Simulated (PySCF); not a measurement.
The aim was a calculation of FIPb (SMILES [F][Pb][I]), singlet, geometry from GFN2-xTB (such geometries of metal compounds can be far from the true shape) (core potentials on I, Pb) with HF/def2-SVP, IEF-PCM(water) (PySCF).

Here is a job for PySCF.
```python
from pyscf import gto, scf, solvent

mol = gto.Mole()
mol.atom = '''
    Pb    0.52292973   -0.43120018    0.70831392
    F     1.72556379   -1.49263533   -0.64158137
    I    -1.10208137    0.92060629   -0.98693413
'''
mol.basis = 'def2-svp'
mol.ecp = {'I': 'def2-svp', 'Pb': 'def2-svp'}
mol.verbose = 4
mol.build()

mf = scf.RHF(mol)
mf = mf.PCM()
mf.with_solvent.method = 'IEFPCM-SMD'
mf.with_solvent.eps = 78.3553
mf.kernel()
```

The log (banner, timings and long lists left out):

```
[INPUT]  2 F      1.725563790000  -1.492635330000  -0.641581370000 AA    3.260842973567  -2.820671977550  -1.212413075923 Bohr   0.0
[INPUT]  3 I     -1.102081370000   0.920606290000  -0.986934130000 AA   -2.082631956285   1.739693756652  -1.865035208686 Bohr   0.0

nuclear repulsion = 189.282918122843
number of shells = 26
number of NR pGTOs = 146
number of NR cGTOs = 66
basis = def2-svp
ecp = {'I': 'def2-svp', 'Pb': 'def2-svp'}

******** <class 'pyscf.solvent._attach_solvent.PCMRHF'> ********
method = PCMRHF
initial guess = minao
damping factor = 0
level_shift factor = 0
DIIS = <class 'pyscf.scf.diis.CDIIS'>
diis_start_cycle = 1
diis_space = 8
diis_damp = 0
SCF conv_tol = 1e-09
SCF conv_tol_grad = None
SCF max_cycles = 50
direct_scf = True
direct_scf_tol = 1e-13
******** <class 'pyscf.solvent.pcm.PCM'> (In testing) ********

WARN: PCM is an experimental feature. It is still in testing.
Features and APIs may be changed in the future.

lebedev_order = 29 (302 grids per sphere)
eps = 78.3553
frozen = False
Set gradient conv threshold to 3.16228e-05
Initial guess from minao.
Traceback (most recent call last):
  File "input.py", line 18, in <module>
  File "<string>", line 2, in kernel
  File "site-packages/pyscf/scf/hf.py", line 2099, in scf
  File "site-packages/pyscf/scf/hf.py", line 132, in kernel
  File "site-packages/pyscf/solvent/_attach_solvent.py", line 88, in get_veff
  File "site-packages/pyscf/solvent/ddcosmo.py", line 764, in kernel
  File "site-packages/pyscf/solvent/pcm.py", line 470, in _get_vind
  File "site-packages/pyscf/solvent/pcm.py", line 445, in build
RuntimeError: Unknown implicit solvent model: IEFPCM-SMD
```

Diagnose this run.

The model's name is misspelt. The program stops before any SCF cycle: `RuntimeError: Unknown implicit solvent model: IEFPCM-SMD`. Mend: 'IEF-PCM'.
```diff
 mf = mf.PCM()
-mf.with_solvent.method = 'IEFPCM-SMD'
+mf.with_solvent.method = 'IEF-PCM'
 mf.with_solvent.eps = 78.3553
```
The mended run converges to -587.94742 Eh.
